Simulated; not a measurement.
Reaction (redistribution): `N[SiH](O)[Si](N)(O)O` + `CO[SiH](N)F` → `N[SiH](F)[Si](N)(O)O` + `CO[SiH](N)O`

Isolated molecules relaxed with PBE0-D4/def2-TZVP; ΔE leaves out vibrations. CCSD(T)/CBS adds triple-zeta CCSD(T) − MP2 to the extrapolated MP2 energy (def2 sets, frozen cores). DFT in def2-TZVPP. One conformer a species, not always the lowest.

`N[SiH](O)[Si](N)(O)O`:

Z-matrix (Å, degrees):
```
Si
O 1 1.671
Si 1 2.341 2 99.5
N 1 1.706 2 117.5 3 118.3
H 1 1.492 2 107.4 3 -123.8
H 2 0.959 1 118.3 3 175.0
N 3 1.707 1 122.1 2 -136.1
O 3 1.649 1 102.2 2 103.3
O 3 1.646 1 106.4 2 -17.8
H 4 1.005 1 124.3 2 85.1
H 4 1.007 1 121.0 2 -78.6
H 7 1.006 3 121.4 1 -65.7
H 7 1.006 3 120.0 1 84.0
H 8 0.961 3 116.0 1 179.6
H 9 0.962 3 113.1 1 20.4
```

`CO[SiH](N)F`:

Z-matrix (Å, degrees):
```
C
O 1 1.411
H 1 1.091 2 108.1
H 1 1.094 2 111.6 3 -119.6
H 1 1.095 2 111.1 3 118.9
Si 2 1.626 1 125.0 3 170.1
F 6 1.604 2 106.8 1 -41.8
N 6 1.685 2 106.6 1 -164.8
H 6 1.478 2 114.6 1 73.5
H 8 1.005 6 122.1 2 -160.8
H 8 1.006 6 122.4 2 38.9
```

`N[SiH](F)[Si](N)(O)O`:

```xyz
14

N     1.058    0.840   -2.015
Si   -0.104   -0.273   -1.452
F     0.252   -1.819   -1.754
Si   -0.236    0.012    0.870
N    -0.931   -1.222    1.821
O    -1.163    1.317    1.259
O     1.359    0.185    1.246
H     1.178    1.053   -2.992
H     1.907    0.980   -1.491
H    -1.353   -0.020   -2.219
H    -0.610   -2.173    1.749
H    -1.908   -1.173    2.060
H    -1.028    2.108    0.735
H     1.578    0.185    2.182
```

`CO[SiH](N)O`:

Cartesian coordinates in Å:
```
C 1.365 -0.334 1.459
O 0.596 0.515 0.639
Si -0.629 0.004 -0.312
N -1.204 1.228 -1.344
O -0.003 -1.248 -1.172
H 1.880 -1.098 0.868
H 2.110 0.273 1.976
H 0.745 -0.834 2.212
H -1.783 -0.429 0.518
H -0.577 1.708 -1.971
H -1.936 1.840 -1.022
H -0.565 -1.624 -1.851
```

```
             level  ΔE (kJ/mol)  difference from CCSD(T)/CBS
         r2SCAN-D4          1.3                         -0.9
           PBE0-D4          1.5                         -0.7
           ωB97M-V          2.3                          0.1
               PBE          0.7                         -1.5
     HF/def2-TZVPP         -0.2                         -2.4
SCS-MP2/def2-TZVPP          1.6                         -0.6
SCS-MP2/def2-QZVPP          1.8                         -0.4
      HF/CBS(def2)         -0.2                         -2.4
     MP2/CBS(def2)          2.7                          0.5
    CCSD/CBS(def2)          2.1                         -0.1
       CCSD(T)/CBS          2.2                            0
```

Largest T1 diagnostic among the species: 0.012.

CCSD(T)/CBS has its own doubt, a few kJ/mol and more with outer-core shells, so smaller differences from it don't rank the levels.

Wall times of runs on species here (11 to 15 atoms): PBE0-D4/def2-TZVPP single point (4 runs), 1.5 to 11 s each on 2 to 4 threads, plus one NVIDIA H100 GPU for 2 of the runs; r2SCAN-D4/def2-TZVPP single point (4 runs), 2.6 to 12 s each on 2 to 4 threads, plus one NVIDIA H100 GPU for 2 of the runs; wB97M-V/def2-TZVPP single point (4 runs), 3.3 to 17 s each on 2 to 4 threads, plus one NVIDIA H100 GPU for 2 of the runs; MP2/def2-QZVPP single point (4 runs), 3.5 to 39 s each on 2 to 4 threads, plus one NVIDIA H100 GPU for 2 of the runs; PBE0-D4/def2-TZVP relaxation (4 runs), 30 to 95 s each on 2 to 4 threads, plus one NVIDIA H100 GPU for 2 of the runs; PBE0-D4/def2-TZVP vibrational analysis (2 runs), 87 s to 2.9 min each on 4 threads. They ran on AMD EPYC 7R13 or Arm Neoverse V1 (where recorded). Some hosts and some GPUs were shared with other jobs. The program was a development build.
